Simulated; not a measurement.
**Cost against result**

Saddle point of CH11NOSi, singlet (CH₆Si ([CH3][SiH3]) + H₂O + NH₃ → SiNH₅ ([NH2][SiH3]) + CH₄ + H₂O; bonds formed: Si1–N7, C2–H8, H6–O9; bonds broken: Si1–C2, H6–N7, H8–O9), PBE0-D4/def2-TZVP structure:

```xyz
15
angstrom
Si -0.7565 0.4033 -1.0516
C 0.6129 -1.4563 -0.1460
H -1.4734 1.5936 -1.6565
H -1.8710 -0.2653 -0.3459
H -0.1272 -0.1931 -2.2494
H 0.1217 1.0025 1.0723
N 0.3142 1.4533 0.0331
H 0.1484 -0.6808 1.0335
O 0.0053 -0.0147 1.9846
H 0.9883 -2.1099 0.6567
H -0.0126 -2.0995 -0.7713
H 1.5018 -1.1908 -0.7308
H 1.3008 1.2985 -0.1486
H 0.1072 2.4432 -0.0453
H -0.8598 -0.1840 2.3651
```

Barriers are electronic and count from the start structure reached by relaxing down the imaginary mode.

Basis: as named in each row; cores frozen in the correlated methods. B3LYP uses VWN-RPA correlation. Extrapolation: Hartree–Fock as exp(−7.88 √X), correlation as X^−2.97.

Times are rough, for one single point on 8 threads of a shared host (Arm Neoverse V2).

The estimate by CCSD(T) at an estimated basis limit (MP2 extrapolated from triple and quadruple zeta, plus CCSD(T) − MP2 in triple zeta) is 237.5 kJ/mol.

```json
{"method": "HF", "basis": "STO-3G", "time (s)": "under 1", "barrier (kJ/mol)": "370.4", "method less estimate": "132.9"}
{"method": "PBE-D4", "basis": "STO-3G", "time (s)": "under 1", "barrier (kJ/mol)": "112.3", "method less estimate": "-125.2"}
{"method": "SPW92", "basis": "def2-SVP", "time (s)": "under 1", "barrier (kJ/mol)": "124.9", "method less estimate": "-112.5"}
{"method": "B3LYP-D4", "basis": "6-31G", "time (s)": "under 1", "barrier (kJ/mol)": "207.1", "method less estimate": "-30.4"}
{"method": "PBE-D4", "basis": "def2-SVP", "time (s)": "under 1", "barrier (kJ/mol)": "180.3", "method less estimate": "-57.1"}
{"method": "PBE0-D4", "basis": "def2-SVP", "time (s)": "under 1", "barrier (kJ/mol)": "205.5", "method less estimate": "-32.0"}
{"method": "SPW92", "basis": "def2-TZVPP", "time (s)": "under 1", "barrier (kJ/mol)": "141.1", "method less estimate": "-96.4"}
{"method": "PBE-D4", "basis": "def2-TZVPP", "time (s)": "1", "barrier (kJ/mol)": "194.2", "method less estimate": "-43.2"}
{"method": "BLYP-D4", "basis": "def2-TZVPP", "time (s)": "1", "barrier (kJ/mol)": "214.1", "method less estimate": "-23.4"}
{"method": "BHLYP-D4", "basis": "def2-TZVPP", "time (s)": "1", "barrier (kJ/mol)": "254.5", "method less estimate": "17.0"}
{"method": "B3LYP-D4", "basis": "def2-TZVPP", "time (s)": "1", "barrier (kJ/mol)": "229.5", "method less estimate": "-7.9"}
{"method": "PBE0-D4", "basis": "def2-TZVPP", "time (s)": "2", "barrier (kJ/mol)": "214.5", "method less estimate": "-22.9"}
{"method": "CAM-B3LYP-D4", "basis": "def2-TZVPP", "time (s)": "2", "barrier (kJ/mol)": "232.9", "method less estimate": "-4.6"}
{"method": "wB97M-V", "basis": "def2-SVP", "time (s)": "2", "barrier (kJ/mol)": "217.3", "method less estimate": "-20.2"}
{"method": "r2SCAN-D4", "basis": "def2-TZVPP", "time (s)": "2", "barrier (kJ/mol)": "206.5", "method less estimate": "-31.0"}
{"method": "r2SCAN0-D4", "basis": "def2-TZVPP", "time (s)": "2", "barrier (kJ/mol)": "221.3", "method less estimate": "-16.2"}
{"method": "B2PLYP", "basis": "def2-TZVPP", "time (s)": "3", "barrier (kJ/mol)": "239.4", "method less estimate": "2.0"}
{"method": "PBE-QIDH", "basis": "def2-TZVPP", "time (s)": "3", "barrier (kJ/mol)": "228.6", "method less estimate": "-8.9"}
{"method": "CCSD(T)", "basis": "def2-SVP", "time (s)": "3", "barrier (kJ/mol)": "252.6", "method less estimate": "15.1"}
{"method": "RPA on PBE", "basis": "def2-TZVPP", "time (s)": "4", "barrier (kJ/mol)": "238.1", "method less estimate": "0.6"}
{"method": "wB97X-V", "basis": "def2-TZVPP", "time (s)": "4", "barrier (kJ/mol)": "236.0", "method less estimate": "-1.5"}
{"method": "wB97M-V", "basis": "def2-TZVPP", "time (s)": "4", "barrier (kJ/mol)": "230.2", "method less estimate": "-7.3"}
{"method": "B97M-V", "basis": "def2-TZVPP", "time (s)": "4", "barrier (kJ/mol)": "238.8", "method less estimate": "1.3"}
{"method": "MP2", "basis": "def2-QZVPP", "time (s)": "14", "barrier (kJ/mol)": "226.7", "method less estimate": "-10.7"}
{"method": "CCSD(T)", "basis": "def2-TZVPP", "time (s)": "100", "barrier (kJ/mol)": "238.3", "method less estimate": "0.8"}
```

All methods are single points on the PBE0-D4 structures.

T1 diagnostic: at most 0.011.

Labels in which every atom is bracketed show which atoms are joined, not bond orders.
